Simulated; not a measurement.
Relaxation of InCl2(OiPr) (C3H7Cl2InO) with RKS PBE0-D4/def2-SVP.

```sh
$ dft run in.yaml --threads 2 --pin off --events-out ev --progress --plain --max-ram 32768MiB --backend cpu
```

```yaml
crystal:
  periodic: [false, false, false]
  atoms:
    - {symbol: In, position_ang: [0.947780, 2.135320, -1.082820]}
    - {symbol: Cl, position_ang: [3.195650, 1.621450, -0.922350]}
    - {symbol: Cl, position_ang: [0.125440, 4.158600, -1.776360]}
    - {symbol: O, position_ang: [-0.367010, 0.656700, -0.823860]}
    - {symbol: C, position_ang: [-0.029940, -0.493290, -0.095630]}
    - {symbol: C, position_ang: [-1.167650, -1.494350, -0.318610]}
    - {symbol: C, position_ang: [0.144800, -0.179100, 1.388330]}
    - {symbol: H, position_ang: [0.904890, -0.937860, -0.478970]}
    - {symbol: H, position_ang: [-2.100300, -1.068600, 0.044530]}
    - {symbol: H, position_ang: [-0.956540, -2.419410, 0.210950]}
    - {symbol: H, position_ang: [-1.269910, -1.701020, -1.381490]}
    - {symbol: H, position_ang: [0.983610, 0.515700, 1.512520]}
    - {symbol: H, position_ang: [-0.759220, 0.291760, 1.771410]}
    - {symbol: H, position_ang: [0.348380, -1.085910, 1.952340]}
basis:
  gaussian: {orbitals: def2-SVP}
hamiltonian: {xc: pbe0, dispersion: d4}
scf: {lower_state_search: "off"}
output: {orbitals: {seedname: orbitals}}
relax: {f_tol: 0.02, max_steps: 100}
```

Run time 56 s (2 threads of AMD EPYC 7R13 on a shared host).

Positions (Å) and forces (eV/Å) at steps 1, 2, 3, 4, 5, 6, 7, 8, 10, 12 of 12:

```xyz
14
step=1 energy=-35468.6952 eV
In    0.948    2.135   -1.083   -0.355   -0.572    0.036
Cl    3.196    1.621   -0.922    0.322    0.000    0.054
Cl    0.125    4.159   -1.776   -0.097    0.439   -0.114
O    -0.367    0.657   -0.824    0.121    0.494   -0.122
C    -0.030   -0.493   -0.096   -0.558   -0.379    0.264
C    -1.168   -1.494   -0.319    0.703    0.494    0.036
C     0.145   -0.179    1.388    0.110    0.057   -0.807
H     0.905   -0.938   -0.479    0.171   -0.085   -0.014
H    -2.100   -1.069    0.045   -0.393    0.136    0.152
H    -0.957   -2.419    0.211    0.002   -0.453    0.200
H    -1.270   -1.701   -1.381   -0.073   -0.112   -0.381
H     0.984    0.516    1.513    0.237    0.120    0.188
H    -0.759    0.292    1.771   -0.339    0.159    0.180
H     0.348   -1.086    1.952    0.149   -0.298    0.328
14
step=2 energy=-35468.7390 eV
In    0.936    2.122   -1.106   -0.065   -0.074   -0.038
Cl    3.219    1.659   -0.912   -0.057    0.050    0.014
Cl    0.154    4.202   -1.790    0.062   -0.055    0.030
O    -0.377    0.659   -0.819   -0.023    0.228   -0.098
C    -0.047   -0.501   -0.092   -0.028   -0.258    0.168
C    -1.172   -1.506   -0.321    0.250    0.276    0.052
C     0.151   -0.178    1.385   -0.061   -0.005   -0.301
H     0.893   -0.946   -0.473    0.051   -0.020   -0.032
H    -2.117   -1.086    0.046   -0.132    0.008    0.039
H    -0.968   -2.447    0.204    0.002   -0.108    0.050
H    -1.278   -1.711   -1.392   -0.023   -0.030   -0.097
H     0.995    0.519    1.518    0.066    0.023    0.030
H    -0.757    0.294    1.784   -0.085    0.044    0.085
H     0.369   -1.081    1.967    0.042   -0.080    0.098
14
step=3 energy=-35468.7463 eV
In    0.922    2.107   -1.122    0.031    0.045   -0.006
Cl    3.211    1.706   -0.888   -0.032    0.001    0.011
Cl    0.198    4.210   -1.797    0.009   -0.032    0.003
O    -0.390    0.656   -0.822   -0.028    0.070   -0.062
C    -0.051   -0.507   -0.095   -0.012   -0.125    0.106
C    -1.174   -1.506   -0.315    0.025    0.027   -0.011
C     0.152   -0.181    1.378    0.003    0.013   -0.026
H     0.890   -0.950   -0.483   -0.017    0.016   -0.003
H    -2.125   -1.093    0.058    0.022   -0.015   -0.005
H    -0.968   -2.453    0.207   -0.010    0.013   -0.011
H    -1.289   -1.713   -1.389   -0.011   -0.005    0.020
H     0.999    0.516    1.510   -0.004   -0.006    0.005
H    -0.755    0.290    1.790    0.026   -0.016   -0.008
H     0.379   -1.082    1.968   -0.003    0.015   -0.012
14
step=4 energy=-35468.7475 eV
In    0.919    2.109   -1.120    0.008    0.012    0.007
Cl    3.203    1.706   -0.855   -0.003   -0.001    0.011
Cl    0.202    4.207   -1.808    0.000   -0.004   -0.007
O    -0.395    0.657   -0.825   -0.018    0.004   -0.025
C    -0.053   -0.508   -0.097    0.025   -0.025    0.018
C    -1.176   -1.506   -0.314   -0.016    0.000    0.000
C     0.158   -0.179    1.373   -0.002    0.004    0.016
H     0.886   -0.951   -0.490   -0.010    0.012   -0.006
H    -2.125   -1.095    0.064    0.012   -0.007   -0.002
H    -0.969   -2.455    0.205   -0.002    0.012   -0.007
H    -1.297   -1.713   -1.388    0.000    0.004    0.016
H     1.006    0.518    1.501   -0.007   -0.010   -0.007
H    -0.746    0.291    1.790    0.014   -0.008   -0.004
H     0.389   -1.080    1.963   -0.002    0.009   -0.011
14
step=5 energy=-35468.7491 eV
In    0.910    2.113   -1.111    0.000   -0.009    0.009
Cl    3.184    1.714   -0.768    0.001    0.004    0.007
Cl    0.208    4.197   -1.850   -0.002    0.009   -0.009
O    -0.405    0.658   -0.830    0.006   -0.048    0.012
C    -0.057   -0.510   -0.104    0.022    0.076   -0.054
C    -1.182   -1.505   -0.310   -0.042   -0.033    0.003
C     0.173   -0.181    1.361    0.007   -0.004    0.040
H     0.877   -0.950   -0.510   -0.002   -0.003    0.000
H    -2.126   -1.096    0.082    0.001    0.007    0.004
H    -0.970   -2.455    0.203    0.006    0.002    0.002
H    -1.319   -1.709   -1.382    0.006    0.009    0.002
H     1.023    0.514    1.479    0.000   -0.007   -0.010
H    -0.725    0.290    1.791   -0.004    0.001   -0.002
H     0.409   -1.081    1.949    0.002   -0.004   -0.004
14
step=6 energy=-35468.7505 eV
In    0.896    2.119   -1.098    0.030   -0.011    0.017
Cl    3.157    1.753   -0.620   -0.053    0.017   -0.014
Cl    0.219    4.179   -1.927    0.004   -0.013    0.001
O    -0.418    0.657   -0.840    0.039   -0.051    0.032
C    -0.062   -0.513   -0.117    0.003    0.105   -0.074
C    -1.197   -1.502   -0.303   -0.028   -0.019    0.007
C     0.199   -0.187    1.344    0.006   -0.003    0.010
H     0.861   -0.956   -0.544    0.005   -0.019    0.005
H    -2.129   -1.091    0.113   -0.010    0.013    0.006
H    -0.977   -2.454    0.202    0.009   -0.013    0.010
H    -1.359   -1.702   -1.371    0.007    0.010   -0.007
H     1.057    0.500    1.446    0.002   -0.004   -0.006
H    -0.687    0.287    1.791   -0.019    0.009    0.005
H     0.441   -1.090    1.924    0.005   -0.019    0.008
14
step=7 energy=-35468.7512 eV
In    0.896    2.122   -1.091    0.034    0.001   -0.004
Cl    3.158    1.780   -0.601   -0.049    0.013   -0.007
Cl    0.215    4.170   -1.949    0.003   -0.017    0.008
O    -0.412    0.656   -0.840    0.030   -0.040    0.026
C    -0.061   -0.516   -0.119    0.001    0.063   -0.041
C    -1.201   -1.499   -0.302   -0.024   -0.012    0.001
C     0.203   -0.193    1.342    0.003   -0.002    0.009
H     0.859   -0.965   -0.546   -0.001   -0.008    0.003
H    -2.131   -1.083    0.117    0.001    0.004    0.000
H    -0.984   -2.453    0.202    0.003   -0.001    0.002
H    -1.367   -1.697   -1.370    0.004    0.007    0.004
H     1.065    0.490    1.444   -0.001   -0.003   -0.003
H    -0.681    0.286    1.792   -0.003    0.002    0.000
H     0.441   -1.099    1.921    0.000   -0.006    0.001
14
step=8 energy=-35468.7518 eV
In    0.907    2.124   -1.094    0.014    0.041    0.019
Cl    3.156    1.870   -0.507   -0.043    0.007   -0.020
Cl    0.183    4.136   -2.004    0.021   -0.042    0.012
O    -0.388    0.645   -0.850    0.009    0.036   -0.035
C    -0.056   -0.525   -0.128   -0.012   -0.099    0.060
C    -1.220   -1.487   -0.296    0.024    0.039   -0.002
C     0.223   -0.209    1.334    0.003    0.009   -0.023
H     0.851   -0.999   -0.557   -0.019    0.017    0.002
H    -2.136   -1.050    0.132    0.020   -0.020   -0.012
H    -1.014   -2.445    0.207   -0.013    0.013   -0.009
H    -1.399   -1.680   -1.364   -0.007   -0.005    0.014
H     1.101    0.454    1.432   -0.015   -0.003    0.005
H    -0.650    0.289    1.787    0.027   -0.013   -0.004
H     0.443   -1.122    1.909   -0.008    0.020   -0.006
14
step=10 energy=-35468.7527 eV
In    0.904    2.128   -1.076    0.004   -0.002   -0.003
Cl    3.150    1.905   -0.476   -0.007    0.000    0.001
Cl    0.185    4.126   -2.016   -0.003   -0.001    0.003
O    -0.381    0.636   -0.861    0.010    0.001   -0.002
C    -0.056   -0.534   -0.131    0.001   -0.008    0.003
C    -1.226   -1.486   -0.294   -0.002    0.006    0.002
C     0.231   -0.211    1.327   -0.001   -0.001    0.000
H     0.846   -1.016   -0.563   -0.008    0.006    0.000
H    -2.138   -1.042    0.135    0.005   -0.003   -0.002
H    -1.029   -2.444    0.210   -0.002    0.002   -0.001
H    -1.411   -1.682   -1.360    0.001    0.000    0.004
H     1.113    0.447    1.417   -0.003   -0.002   -0.001
H    -0.636    0.293    1.781    0.004   -0.003   -0.002
H     0.448   -1.121    1.907   -0.001    0.004   -0.001
14
step=12 energy=-35468.7528 eV
In    0.908    2.128   -1.072   -0.001   -0.001    0.004
Cl    3.147    1.945   -0.434    0.000   -0.001    0.000
Cl    0.171    4.114   -2.022   -0.001    0.001   -0.001
O    -0.366    0.625   -0.875    0.001   -0.006    0.002
C    -0.052   -0.543   -0.137    0.001    0.007   -0.007
C    -1.235   -1.483   -0.291   -0.004   -0.004    0.000
C     0.241   -0.215    1.318    0.001    0.002    0.003
H     0.842   -1.038   -0.568   -0.001    0.000    0.001
H    -2.140   -1.025    0.138    0.001    0.002    0.000
H    -1.048   -2.440    0.219    0.002    0.001    0.001
H    -1.425   -1.682   -1.355    0.000    0.000   -0.001
H     1.128    0.436    1.403    0.001   -0.001    0.000
H    -0.621    0.300    1.772   -0.002    0.000   -0.001
H     0.450   -1.123    1.904    0.001   -0.001   -0.001
```

In the def2 sets In takes a core potential; there is no spin–orbit coupling.
